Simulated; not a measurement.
Consider the formal exchange of groups at a B–S bond: `FBSCF` + `C[SeH]` → `FB[SeH]` + `CSCF`.

Gas-phase electronic energies from the program, PBE0-D4/def2-TZVP geometries. CBS: MP2 limit from def2 TZ/QZ plus the TZ coupled-cluster correction, frozen cores. DFT in def2-TZVPP. B3LYP here is the variant with VWN-RPA as its local correlation; programs differ in this. HSE06 is defined as in plane-wave codes. For Se outer-core shells are correlated without core-valence functions, which leaves a few kJ/mol of doubt a bond. Scalar relativity is left out up to krypton. Each species was taken in one conformer, which may not be the lowest.

```
             level  ΔE (kcal/mol)  difference from CCSD(T)/CBS
       LDA (SPW92)           -0.7                         -0.5
         revPBE-D4            0.1                          0.3
           BLYP-D4            0.7                          0.9
         r2SCAN-D4            0.0                          0.2
            B97M-V            0.8                          1.0
           PBE0-D4            0.1                          0.3
          B3LYP-D4            0.6                          0.8
        r2SCANh-D4            0.0                          0.2
        r2SCAN0-D4            0.0                          0.2
          HSE06-D4            0.1                          0.3
          BHLYP-D4            0.7                          0.9
      CAM-B3LYP-D4            0.5                          0.7
           ωB97X-V            0.3                          0.5
           ωB97M-V            0.4                          0.6
          PBE-QIDH            0.2                          0.4
               PBE            0.0                          0.2
            revPBE            0.1                          0.3
              BLYP            0.6                          0.8
            r2SCAN            0.0                          0.2
              PBE0            0.1                          0.3
           r2SCAN0            0.0                          0.2
             HSE06            0.1                          0.3
             BHLYP            0.7                          0.9
         CAM-B3LYP            0.5                          0.7
           LC-ωPBE            0.0                          0.2
RPA@PBE/def2-TZVPP            1.0                          1.2
       HF/def2-SVP            1.6                          1.8
      MP2/def2-SVP            1.0                          1.2
     CCSD/def2-SVP            1.2                          1.4
  CCSD(T)/def2-SVP            1.1                          1.3
     HF/def2-TZVPP            0.9                          1.1
    MP2/def2-TZVPP            0.4                          0.6
   CCSD/def2-TZVPP            0.7                          0.9
CCSD(T)/def2-TZVPP            0.7                          0.9
     HF/def2-QZVPP            0.9                          1.1
    MP2/def2-QZVPP           -0.1                          0.1
SCS-MP2/def2-QZVPP            0.3                          0.5
      HF/CBS(def2)            0.9                          1.1
     MP2/CBS(def2)           -0.5                         -0.3
    CCSD/CBS(def2)           -0.2                          0.0
       CCSD(T)/CBS           -0.2                            0
```

Largest T1 diagnostic among the species: 0.013.

At CCSD(T), def2-SVP lies +1.3 kcal/mol from the extrapolated value and def2-TZVPP +0.9 kcal/mol. Leaving LDA and LC-ωPBE aside and taking each functional with its dispersion term where it has one, the values, not all of them listed here, spread over 0.8 kcal/mol, from PBE-D4 to B97M-V.

CCSD(T)/CBS has its own doubt, a few kJ/mol and more with outer-core shells, so smaller differences from it don't rank the levels.

Wall times of runs on species here (5 to 9 atoms): revPBE-D4/def2-TZVPP single point (4 runs), 1.2 to 2.6 s each; BHLYP-D4/def2-TZVPP single point (4 runs), 1.6 to 3.6 s each; LC-wPBE/def2-TZVPP single point (2 runs), 3 to 4.2 s each; r2SCAN-D4/def2-TZVPP single point (4 runs), 2.9 to 6.5 s each; wB97M-V/def2-TZVPP single point (4 runs), 7 to 15 s each; PBE0-D4/def2-TZVP vibrational analysis (4 runs), 41 s to 2.3 min each. They ran on 2 threads of Arm Neoverse V1 (where recorded). Some hosts were shared, so the times are rough. The program was a development build.
